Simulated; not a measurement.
`OBB[SiH3]` → `BB[SiH2]O`  (isomerisation)

Isolated molecules relaxed with PBE0-D4/def2-TZVP; ΔE leaves out vibrations. CBS: MP2 limit from def2 TZ/QZ plus the TZ coupled-cluster correction, frozen cores. DFT in def2-TZVPP. Each species was taken in one conformer, which may not be the lowest. Close contacts that the SMILES don't draw, and that count in the energies: H···B 1.34 Å in `BB[SiH2]O`.

`OBB[SiH3]`:

Cartesian coordinates in Å:
```
O 1.136 2.071 -0.380
B 0.364 1.095 -0.921
B -0.772 0.219 -0.084
Si -0.342 -1.478 0.907
H 1.754 2.459 -1.004
H 0.518 0.802 -2.089
H -1.930 0.537 -0.090
H 1.007 -2.042 0.625
H -0.386 -1.109 2.355
H -1.350 -2.553 0.681
```

`BB[SiH2]O`:

Cartesian coordinates in Å:
```
B -0.686 0.916 0.815
B 0.517 1.227 0.041
Si 0.186 -0.904 -0.172
O -0.423 -1.051 -1.694
H -1.590 0.630 1.511
H 0.496 1.185 1.385
H 1.513 1.538 -0.505
H -0.540 -1.774 0.792
H 1.591 -1.374 -0.209
H -1.065 -0.392 -1.963
```

Task: Is it downhill or uphill in electronic energy at CCSD(T)/CBS, and by how much? (Estimate.)

Result: the program gave: Uphill: ΔE = +18.1 kJ/mol.

Task: What do these levels give: LDA (SPW92), r2SCAN-D4, B97M-V, PBE0-D4, r2SCANh-D4, CAM-B3LYP-D4, ωB97M-V, BLYP, r2SCAN, r2SCAN0, MP2/def2-TZVPP, HF/CBS(def2)? (An estimate is asked.)

Result: The calculation gave: LDA (SPW92) -12.9, r2SCAN-D4 11.7, B97M-V 21.9, PBE0-D4 18.1, r2SCANh-D4 13.4, CAM-B3LYP-D4 40.2, ωB97M-V 19.6, BLYP 42.3, r2SCAN 12.1, r2SCAN0 16.7, MP2/def2-TZVPP 9.1, HF/CBS(def2) 96.6 kJ/mol.

Task: What do rigid-rotor, harmonic-oscillator terms from PBE0-D4/def2-TZVP frequencies (298.15 K, 1 bar) make of the CCSD(T)/CBS value? (Estimate.)

Result: the program gave: ΔZPE = +1.4 kJ/mol, ΔH = +19.5 kJ/mol, ΔS = -7 J/(mol·K), ΔG = +21.5 kJ/mol.

Largest T1 diagnostic among the species: 0.014.

From BLYP to BHLYP (50 % exact exchange), in def2-TZVPP and without D4, ΔE moves by +12.4 kJ/mol. Leaving LDA and LC-ωPBE aside and taking each functional with its dispersion term where it has one, the values, not all of them listed here, spread over 40.4 kJ/mol, from PBE-D4 to BHLYP-D4. LDA lies −26.5 kJ/mol from PBE without D4.

Wall times of runs on species here (10 atoms): PBE-D4/def2-TZVPP single point (2 runs), 2.6 to 3.1 s each; PBE0-D4/def2-TZVPP single point (2 runs), 2.8 to 3.1 s each; B3LYP-D4/def2-TZVPP single point (2 runs), 4.5 to 5 s each; r2SCAN-D4/def2-TZVPP single point (2 runs), 4.8 to 6 s each; PBE0-D4/def2-TZVP relaxation (2 runs), 35 s to 1.9 min each; PBE0-D4/def2-TZVP vibrational analysis (2 runs), 1.9 to 2.2 min each. They ran on 2 threads of Arm Neoverse V1 or Arm Neoverse V2. The hosts were shared with other jobs. The program was a development build.
